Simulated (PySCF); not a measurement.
## Checking a proposed structure

A compound C6H11N gives the data below (simulated from a calculation) and was assigned the structure `C=C(C)[C@@H]1N[C@H]1C`.

$^{13}$C{$^{1}$H} NMR (computed): δ 135.4 (CH, 2C), 65.1 (CH2, 2C), 53.4 (CH2), 18.0 (CH3).

$^{1}$H NMR (400 MHz, computed): δ 5.90 (m, 2H), 3.74 (m, 4H), 2.56 (q, 2H), 1.14 (t, 3H).

PySCF 2.14 calculation with shielding tensors at PBE0/pcSseg-1 (GIAO) and geometry: GFN2-xTB; one computed conformer, rapidly exchanging positions averaged, non-relativistic Hamiltonian, no solvent.

Chemical shifts δ = σref − σ; $^{1}$H (31.72 ppm) and $^{13}$C (186.93 ppm) vs TMS, all at this level.

Q: Compare with the shifts computed for the proposed structure, pairing carbons in order of shift.

A: Mapped SMILES: `[CH2:1]=[C:2]([CH3:3])[C@@H:4]1[NH:5][C@H:6]1[CH3:7]`; H(Xn) means a hydrogen on atom n.

| atom | computed for proposal | given list | difference |
| --- | --- | --- | --- |
| C2 | 152.7 | 135.4 | +17.3 |
| C1 | 113.2 | 135.4 | -22.2 |
| C6 | 42.6 | 65.1 | -22.5 |
| C4 | 39.6 | 65.1 | -25.5 |
| C3 | 25.8 | 53.4 | -27.6 |
| C7 | 22.8 | 18.0 | +4.8 |

The rms difference is 21.3 ppm and the largest -27.6 ppm at C3 (allylic methyl carbon). The proposal also would give 6 carbon signals, not 4. The carbon types in order of shift don't match either: C, CH2, CH, CH, CH3, CH3 for the proposal against CH, CH, CH2, CH2, CH2, CH3 in the data. The proposal doesn't fit.

Q: Which isomer fits?

A: SMILES CCN1CC=CC1.

Carbon types of the structure: 2 × CH, 3 × CH2, 1 × CH3, which accounts for all hydrogens. δC 135.4: alkene CH; the olefinic region. δC 65.1: allylic sp3 CH2 bonded to N; the inductive effect lowers its shielding. δC 18.0: methyl carbon; saturated and bonded to C and H only. δH 2.56: hydrogen on an sp3 CH2 bonded to N; its carbon carries N, hence the downfield position.

Other isomers checked: C=CC(=C)CNC (rms 36.3 ppm).

The data come from this structure; uniqueness wasn't tested.

Shifts are as computed. Against solution values, carbons near 30 ppm lie about +3 ppm off and those near 130 ppm about +5 ppm (rms about the fit 2.1 ppm; single classes can miss by 10 ppm). Of 1328 compounds with measured shifts, 309 miss one by over three times the rms of a fit or turn the order of signals round; such compounds aren't used in these exercises. Signals without a measured value on file couldn't be tested in this way; 1H shifts scatter by 0.2 ppm about their fit, and single ones miss by 0.5 ppm. No couplings were computed; multiplicities are counted from neighbouring protons, with m where these are inequivalent, close in shift, in a saturated or five-membered ring or joined by F or P, and br s for small geminal =CH2 splittings.

Timing: 3 timed runs behind this (PBE0/pcSseg-1 NMR shielding; inputs of 18 atoms) took 25 to 28 s of wall time each, on one thread of Arm Neoverse V1 or Intel Xeon Platinum 8488C. The hosts were shared with other jobs, which can slow a run.
